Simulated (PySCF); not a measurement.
This PySCF input asks for the NMR shieldings of SMILES FC(F)O[C@@H]1C=C[CH2][GeH2]1, C$_{5}$H$_{8}$F$_{2}$GeO; the geometry comes from GFN2-xTB.

```python
import basis_set_exchange as bse
import numpy as np
from pyscf import gto, dft
from pyscf.prop import nmr

atoms = """
F     2.404330    0.852092    1.192536
C     2.609367    0.151164    0.016979
F     3.606287    0.778893   -0.610159
O     1.523315    0.158249   -0.748037
C     0.408899   -0.489888   -0.106135
C    -0.718924   -0.622384   -1.080895
C    -1.948159   -0.314385   -0.697004
C    -2.215743    0.166635    0.697633
Ge   -0.396564    0.582219    1.388363
H     2.958728   -0.854264    0.331286
H     0.746349   -1.489532    0.211105
H    -0.480567   -0.967035   -2.074989
H    -2.788980   -0.412011   -1.369183
H    -2.693904   -0.624735    1.278058
H    -2.908223    1.008050    0.686124
H    -0.068164    0.055122    2.759571
H    -0.045046    2.033840    1.308118
"""
names = dict.fromkeys(["F", "C", "O", "Ge", "H"], "pcSseg-1")
basis = {el: gto.basis.parse(bse.get_basis(n, elements=[el], fmt="nwchem")) for el, n in names.items()}
mol = gto.M(atom=atoms, basis=basis, charge=0, verbose=0)
mf = dft.RKS(mol, xc="PBE0")
mf.grids.level = 2
mf.grids.alignment = dft.numint.BLKSIZE   # the property module wants whole blocks of grid points
mf.conv_tol = 1e-9
mf.kernel()

calc = nmr.RKS(mf)   # GIAO
C = mf.mo_coeff
Co = C[:, mf.mo_occ > 0]
resp = mf.gen_response(singlet=True, hermi=2)
def vind(x):   # induced exchange potential for any number of trial vectors
    d = np.einsum("pi,xij,qj->xpq", C, 2 * x.reshape(-1, C.shape[1], Co.shape[1]), Co, optimize=True)
    return np.einsum("xpq,pi,qj->xij", resp(d - d.transpose(0, 2, 1)), C, Co, optimize=True).ravel()
mo1, _ = nmr.rhf.solve_mo1(calc, with_cphf=vind)
sigma = calc.kernel(mo1)
for i, s in enumerate(sigma):   # ppm
    w = np.linalg.eigvalsh((s + s.T) / 2)
    print("%2d %-2s iso %8.1f  s11 %8.1f  s22 %8.1f  s33 %8.1f" % (i, mol.atom_pure_symbol(i), w.mean(), *w))
```

Problem. Give the expected output.

Solution. 
```
 0 F  iso    264.7  s11    200.7  s22    235.8  s33    357.8
 1 C  iso     61.2  s11     40.8  s22     62.4  s33     80.2
 2 F  iso    273.4  s11    188.4  s22    288.6  s33    343.4
 3 O  iso    213.4  s11    158.3  s22    216.7  s33    265.2
 4 C  iso    107.3  s11     70.1  s22    103.8  s33    147.9
 5 C  iso     48.2  s11    -56.9  s22     66.1  s33    135.5
 6 C  iso     43.9  s11    -64.0  s22     47.6  s33    148.0
 7 C  iso    167.8  s11    150.0  s22    161.5  s33    191.9
 8 Ge iso   1430.1  s11   1301.5  s22   1428.8  s33   1560.1
 9 H  iso     25.3  s11     22.5  s22     23.5  s33     29.9
10 H  iso     26.9  s11     23.2  s22     27.3  s33     30.3
11 H  iso     25.3  s11     22.7  s22     26.4  s33     26.8
12 H  iso     25.3  s11     22.5  s22     26.5  s33     26.9
13 H  iso     29.9  s11     25.0  s22     27.0  s33     37.7
14 H  iso     29.8  s11     24.8  s22     27.2  s33     37.5
15 H  iso     27.1  s11     20.3  s22     22.5  s33     38.4
16 H  iso     27.3  s11     20.1  s22     23.8  s33     38.0
```

These numbers come from an equivalent density-fitted implementation of the same equations, which agrees with the script to about 0.01 ppm for H and up to a few tenths of a ppm for heavy atoms, so last digits may differ.

Relativistic effects, spin–orbit coupling among them, are left out; they matter for Ge and for the light atoms bonded to it.

Size and cost of the density-fitted run: 217 basis functions, 91 s wall time on 1 thread of an Intel Xeon, shared host; peak memory 0.9 GiB.
